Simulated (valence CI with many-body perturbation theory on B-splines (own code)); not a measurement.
Sg LXXIV: what each term of the Hamiltonian does

Computed by valence CI with perturbative core correlation (CI+MBPT): five valence electrons over a frozen Dirac-Fock core [Ar] 3d10, radial functions for each j: 9 s, 9 p, 8 d, 6 f, 3 g, 1 h, with the one-electron correlation potential Σ1 (screened to all orders), the two-electron term Σ2, the three-electron term Σ3, Breit, model QED; selected single and double excitations, second order for the rest (own B-spline code, finite nucleus).

No measured spectrum was set against this ion. As an estimate, large intervals hold to a few tenths of a per cent, small ones and those within an open d or f shell to about a per cent. Among the levels kept, up to 560 cm⁻¹ of a level comes from second order outside the variational space, and about a tenth of that is noise between levels of different J, which matters for small intervals.

Each rung adds one term. CI alone is the Dirac-Coulomb CI over the frozen core; QED comes last and gives the full result, which names the levels. Energies are above (4s^2 4p1/2^2 4p3/2) J=3/2 on the same rung, in × 10³ cm⁻¹.

Levels are named by their leading jj configuration (3d3/2^4 stands for four electrons in 3d with j = 3/2), which in mixed levels can hold well under half, so a name can repeat and another be missing. Letters in brackets count levels of one name in rising energy.

```
                             Level  CI alone    + Σ1    + Σ2    + Σ3  + Breit    Full
        (4s^2 4p1/2^2 4d3/2) J=3/2    2235.3  2231.7  2229.1  2229.2   2226.7  2214.4
        (4s^2 4p1/2^2 4d5/2) J=5/2    3400.5  3399.1  3391.8  3391.8   3372.2  3362.2
        (4s^2 4p1/2 4p3/2^2) J=3/2    5492.8  5498.9  5504.6  5504.9   5445.5  5446.2
        (4s^2 4p1/2 4p3/2^2) J=5/2    5556.2  5562.1  5566.9  5567.0   5506.8  5507.1
        (4s^2 4p1/2 4p3/2^2) J=1/2    5655.0  5661.1  5665.1  5665.0   5606.4  5607.1
        (4s^2 4p1/2^2 4f5/2) J=5/2    5799.4  5797.3  5790.0  5787.8   5759.9  5747.5
        (4s^2 4p1/2^2 4f7/2) J=7/2    6164.7  6164.1  6157.0  6154.6   6116.5  6104.8
        (4s 4p1/2^2 4p3/2^2) J=5/2    7070.7  7074.7  7078.8  7079.6   7056.2  7017.6
        (4s 4p1/2^2 4p3/2^2) J=1/2    7278.7  7282.6  7283.2  7283.6   7261.3  7223.5
        (4s 4p1/2^2 4p3/2^2) J=3/2    7295.8  7299.6  7297.8  7298.3   7272.9  7236.6
(4s^2 4p1/2 4p3/2 4d3/2) J=5/2 [a]    7711.6  7714.1  7717.5  7718.1   7653.9  7642.3
(4s^2 4p1/2 4p3/2 4d3/2) J=3/2 [a]    7725.6  7728.1  7730.5  7731.1   7668.5  7656.5
(4s^2 4p1/2 4p3/2 4d3/2) J=1/2 [a]    7723.8  7726.3  7729.2  7729.9   7668.3  7656.7
    (4s^2 4p1/2 4p3/2 4d3/2) J=7/2    7788.2  7790.7  7793.6  7794.0   7727.7  7716.2
(4s^2 4p1/2 4p3/2 4d3/2) J=5/2 [b]    7996.4  7999.0  7992.9  7992.7   7929.2  7917.4
(4s^2 4p1/2 4p3/2 4d3/2) J=3/2 [b]    8033.0  8035.7  8025.9  8025.7   7965.8  7951.9
(4s^2 4p1/2 4p3/2 4d3/2) J=1/2 [b]    8039.4  8042.0  8033.9  8033.8   7973.3  7960.6
(4s^2 4p1/2 4p3/2 4d5/2) J=7/2 [a]    8764.2  8768.9  8771.9  8772.6   8693.5  8684.2
    (4s^2 4p1/2 4p3/2 4d5/2) J=9/2    8847.0  8851.7  8854.2  8854.6   8772.2  8762.9
(4s^2 4p1/2 4p3/2 4d5/2) J=3/2 [a]    8865.6  8870.2  8869.5  8869.9   8791.5  8782.0
(4s^2 4p1/2 4p3/2 4d5/2) J=5/2 [a]    8893.1  8897.8  8897.3  8897.6   8817.3  8807.9
(4s^2 4p1/2 4p3/2 4d5/2) J=5/2 [b]    9016.9  9021.6  9014.6  9014.5   8936.1  8926.5
(4s^2 4p1/2 4p3/2 4d5/2) J=7/2 [b]    9043.8  9048.5  9043.2  9043.0   8961.5  8952.1
(4s^2 4p1/2 4p3/2 4d5/2) J=3/2 [b]    9073.8  9078.5  9074.9  9074.5   8996.3  8986.9
    (4s^2 4p1/2 4p3/2 4d5/2) J=1/2    9089.4  9094.1  9088.9  9088.5   9011.8  9002.2
(4s 4p1/2^2 4p3/2 4d3/2) J=5/2 [a]    9278.2  9278.6  9281.2  9282.3   9257.2  9205.9
(4s 4p1/2^2 4p3/2 4d3/2) J=3/2 [a]    9284.7  9285.1  9286.9  9287.9   9264.0  9212.8
(4s 4p1/2^2 4p3/2 4d3/2) J=1/2 [a]    9288.5  9288.9  9291.1  9292.3   9269.9  9218.5
    (4s 4p1/2^2 4p3/2 4d3/2) J=7/2    9355.9  9356.3  9358.4  9359.1   9332.1  9280.7
(4s 4p1/2^2 4p3/2 4d3/2) J=3/2 [b]    9481.0  9481.4  9478.9  9479.6   9453.3  9403.4
(4s 4p1/2^2 4p3/2 4d3/2) J=5/2 [b]    9544.2  9544.6  9539.6  9540.0   9513.7  9463.4
```

Problem. How does the ionisation energy move along the ladder, and which term matters most?

Solution. CI alone 5686.2, + Σ1 5688.0, + Σ2 5688.8, + Σ3 5688.3, + Breit 5682.6, + QED 5681.4 eV. The largest step is Breit, -5.7 eV. NIST lists 5680 ± 90 eV (theoretical).

The calculation behind this took 3.1 min of wall time on one thread of Intel Xeon 6975P-C (Granite Rapids). The host was shared with other jobs.
